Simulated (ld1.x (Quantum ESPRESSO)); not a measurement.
**thorium PAW: all-electron and pseudo phase curves**

```
Element                 : Th (Z = 90)
Generator               : ld1.x (Quantum ESPRESSO) 7.5
Type                    : PAW
Functional              : PBE
Relativity              : scalar-relativistic
Frozen core             : [Xe] 4f14 5d10
Valence charge          : 12
Reference configuration : 5f0 6s2 6p6 6d2 7s2 7p0
Partial waves           : 6s (bound): rcut 2.20, rcutus 2.35 bohr; 7s (bound): rcut 2.20, rcutus 2.35 bohr; 6p (bound): rcut 2.40, rcutus 3.05 bohr; 7p (bound, empty): rcut 2.40, rcutus 3.05 bohr; 6d (bound): rcut 3.55, rcutus 4.25 bohr; 6d channel at 1.3 Ry: rcut 3.55, rcutus 4.25 bohr; 5f (bound, empty): rcut 1.60, rcutus 2.05 bohr; 5f channel at 4.7 Ry: rcut 1.60, rcutus 2.05 bohr
Local potential         : all-electron potential smoothed inside 2.25 bohr (lloc = -2)
Core correction         : a·sin(br)/r model core, default radius (ld1.x builds one for every PAW set, though the input has nlcc=.false.)
Augmentation charge     : BESSEL, radius 1.50 bohr
```

The phase is arctan(r·u′/u) with u = r·R(r), unwrapped; energies in Ry, scanned from -5 to 5 Ry. A pole is an energy at which the radial function vanishes at the test radius. The pseudo phase is shifted by a multiple of π to meet the all-electron one at the reference energy, and phase errors are pseudo minus all-electron; the curves can meet again beyond the range given. Levels narrower than the energy grid can be missing from the lists of poles.

| channel | radius (bohr) | reference energy (Ry) | poles, all-electron | poles, pseudo | unbroken range about the reference energy with phases within 0.05 rad | phase error 1 Ry above the reference energy (rad) |
| --- | --- | --- | --- | --- | --- | --- |
| s | 4.62 | -0.32 | 0.12, 2.97 | 0.12, 2.50, 4.65 | below 1.0 | -0.006 |
| p | 4.62 | -0.09 | -1.70, 0.83, 3.98 | -1.70, 0.84, 4.44 | below 1.9 | +0.002 |
| d | 4.62 | -0.23 | -0.07, 2.07 | -0.07, 2.03, 4.63 | below 2.7 | -0.026 |
| f | 4.62 | -0.28 | -0.26, 1.47, 4.05 | -0.26, 1.48, 4.06 | below 2.4 | +0.019 |

Phases in the d channel:

```json
{"E (Ry)": "-5.00", "all-electron": "1.473", "pseudo": "1.473"}
{"E (Ry)": "-4.74", "all-electron": "1.470", "pseudo": "1.470"}
{"E (Ry)": "-4.48", "all-electron": "1.467", "pseudo": "1.467"}
{"E (Ry)": "-4.22", "all-electron": "1.464", "pseudo": "1.464"}
{"E (Ry)": "-3.96", "all-electron": "1.460", "pseudo": "1.460"}
{"E (Ry)": "-3.70", "all-electron": "1.456", "pseudo": "1.456"}
{"E (Ry)": "-3.44", "all-electron": "1.452", "pseudo": "1.452"}
{"E (Ry)": "-3.18", "all-electron": "1.447", "pseudo": "1.447"}
{"E (Ry)": "-2.92", "all-electron": "1.441", "pseudo": "1.441"}
{"E (Ry)": "-2.66", "all-electron": "1.435", "pseudo": "1.435"}
{"E (Ry)": "-2.40", "all-electron": "1.427", "pseudo": "1.427"}
{"E (Ry)": "-2.14", "all-electron": "1.418", "pseudo": "1.418"}
{"E (Ry)": "-1.88", "all-electron": "1.407", "pseudo": "1.406"}
{"E (Ry)": "-1.62", "all-electron": "1.393", "pseudo": "1.392"}
{"E (Ry)": "-1.36", "all-electron": "1.373", "pseudo": "1.373"}
{"E (Ry)": "-1.10", "all-electron": "1.346", "pseudo": "1.345"}
{"E (Ry)": "-0.84", "all-electron": "1.300", "pseudo": "1.298"}
{"E (Ry)": "-0.58", "all-electron": "1.192", "pseudo": "1.190"}
{"E (Ry)": "-0.32", "all-electron": "0.268", "pseudo": "0.263"}
{"E (Ry)": "-0.06", "all-electron": "-1.585", "pseudo": "-1.586"}
{"E (Ry)": "0.20", "all-electron": "-1.775", "pseudo": "-1.779"}
{"E (Ry)": "0.46", "all-electron": "-1.958", "pseudo": "-1.965"}
{"E (Ry)": "0.72", "all-electron": "-2.475", "pseudo": "-2.496"}
{"E (Ry)": "0.98", "all-electron": "-3.936", "pseudo": "-3.944"}
{"E (Ry)": "1.24", "all-electron": "-4.430", "pseudo": "-4.430"}
{"E (Ry)": "1.50", "all-electron": "-4.580", "pseudo": "-4.580"}
{"E (Ry)": "1.76", "all-electron": "-4.655", "pseudo": "-4.657"}
{"E (Ry)": "2.02", "all-electron": "-4.705", "pseudo": "-4.710"}
{"E (Ry)": "2.28", "all-electron": "-4.745", "pseudo": "-4.757"}
{"E (Ry)": "2.54", "all-electron": "-4.785", "pseudo": "-4.811"}
{"E (Ry)": "2.80", "all-electron": "-4.834", "pseudo": "-4.899"}
{"E (Ry)": "3.06", "all-electron": "-4.908", "pseudo": "-5.160"}
{"E (Ry)": "3.32", "all-electron": "-5.070", "pseudo": "-6.959"}
{"E (Ry)": "3.58", "all-electron": "-5.774", "pseudo": "-7.610"}
{"E (Ry)": "3.84", "all-electron": "-7.293", "pseudo": "-7.735"}
{"E (Ry)": "4.10", "all-electron": "-7.609", "pseudo": "-7.791"}
{"E (Ry)": "4.36", "all-electron": "-7.712", "pseudo": "-7.826"}
{"E (Ry)": "4.62", "all-electron": "-7.765", "pseudo": "-7.853"}
{"E (Ry)": "4.88", "all-electron": "-7.799", "pseudo": "-7.877"}
```

Time and hardware: the calculation behind this took 5.4 s of wall time on one thread (processor not recorded).
